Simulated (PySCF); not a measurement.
An excited-state job on `FC(F)(F)[SiH2]S`.

Computed with TDDFT CAM-B3LYP/def2-SVPD, vertical, gas phase, core orbitals frozen in the response (PySCF 2.14.0, density-fitted response routines). Geometry: GFN2-xTB. The command runs a driver script over a list of jobs; the input below is this job's line of settings and its coordinates in Å.

Command:
```bash
OMP_NUM_THREADS=1 python probes_run.py task.json out
```

Input:
```
{"job": {"kind": "uv", "xc": "CAM-B3LYP", "basis": "def2-SVPD", "nstates": 8, "ntriplets": 3}, "charge": 0, "multiplicity": 1}
F     -1.300381     0.417095     1.404475
C     -1.044915     0.162797     0.107620
F     -2.087510    -0.549903    -0.352756
F     -1.097025     1.356936    -0.523106
Si     0.642793    -0.770186    -0.159989
S      2.184211     0.668503     0.133494
H      0.694120    -1.781534     0.880288
H      0.584672    -1.257047    -1.530295
H      1.437598     1.759331     0.015089
```

Problem. Estimate the output.

Solution. 
```
coarse grid: 9456 points
cycle   1  E = -1026.3669312276  dE =  7.213e-01  |g| = 8.737e-01  |ddm| = 3.212e+00
cycle   2  E = -1026.3047666327  dE =  6.216e-02  |g| = 1.134e+00  |ddm| = 1.507e+00
cycle   3  E = -1026.5165414958  dE = -2.118e-01  |g| = 4.974e-02  |ddm| = 7.893e-01
cycle   4  E = -1026.5170284870  dE = -4.870e-04  |g| = 2.276e-02  |ddm| = 8.781e-02
cycle   5  E = -1026.5171500479  dE = -1.216e-04  |g| = 3.779e-03  |ddm| = 3.406e-02
cycle   6  E = -1026.5171547574  dE = -4.710e-06  |g| = 7.718e-04  |ddm| = 8.226e-03
final grid: 85808 points
cycle   7  E = -1026.6319156730  dE = -1.712e-05  |g| = 4.449e-03  |ddm| = 2.730e-02
cycle   8  E = -1026.6319145652  dE =  1.108e-06  |g| = 5.299e-03  |ddm| = 5.827e-03
cycle   9  E = -1026.6319187084  dE = -4.143e-06  |g| = 2.218e-04  |ddm| = 3.028e-03
cycle  10  E = -1026.6319187176  dE = -9.124e-09  |g| = 1.150e-04  |ddm| = 3.484e-04
cycle  11  E = -1026.6319187204  dE = -2.848e-09  |g| = 2.403e-05  |ddm| = 1.168e-04
cycle  12  E = -1026.6319187205  dE = -9.686e-11  |g| = 9.501e-06  |ddm| = 2.314e-05
converged SCF energy = -1026.6319187205

Static polarisability (au): isotropic 61.855, principal 55.440 59.038 71.086

Singlet excitations
state   eV       nm        f      main configurations
  1   5.9388    208.8   0.00541   H->L 0.78, H->L+1 0.15
  2   6.3769    194.4   0.02262   H->L+1 0.68, H->L 0.19
  3   7.1028    174.6   0.01177   H->L+2 0.75, H->L+1 0.09, H->L+7 0.08
  4   7.7901    159.2   0.02159   H-1->L 0.80, H-2->L 0.09
  5   7.8599    157.7   0.00402   H->L+3 0.87
  6   7.9688    155.6   0.01353   H->L+4 0.74
  7   8.3021    149.3   0.08000   H-1->L+1 0.48, H-2->L 0.15, H->L+4 0.12
  8   8.3768    148.0   0.02289   H->L+5 0.75

Triplet excitations (Tamm-Dancoff, eV): 5.4856 5.9977 6.8230
```

The SCF starts on a coarse grid where the log names one; the energy can jump when the final grid takes over, and dE then counts from the start density on the new grid. H and L stand for HOMO and LUMO; the number after each pair is its weight.

Problem. Give the mean polarisability as a volume in Å³, and the ratio of the largest to the smallest principal value.

Solution. 61.855 au × 0.148185 = 9.17 Å³; 71.086/55.440 = 1.28.

Problem. Give S1 in cm⁻¹ and kJ/mol.

Solution. 5.9388 eV × 8065.54 = 47900 cm⁻¹; × 96.485 = 573.0 kJ/mol.

Main results: HOMO -9.31 eV, LUMO 0.24 eV; lowest singlet 5.94 eV; lowest triplet 5.49 eV (Tamm–Dancoff); mean polarisability 61.9 au.

Problem. Estimate the wall time. Hardware: one thread of an Arm Neoverse N1, shared host with 64 logical CPUs at a one-minute load of 60. And the peak memory of the process?

Solution. About 38 s, with 0.71 GiB resident at the peak, the Python interpreter and its libraries included.

One conformer stands for the species.
Labels such as C1 count atoms from 1, the log's own numbers from 0.
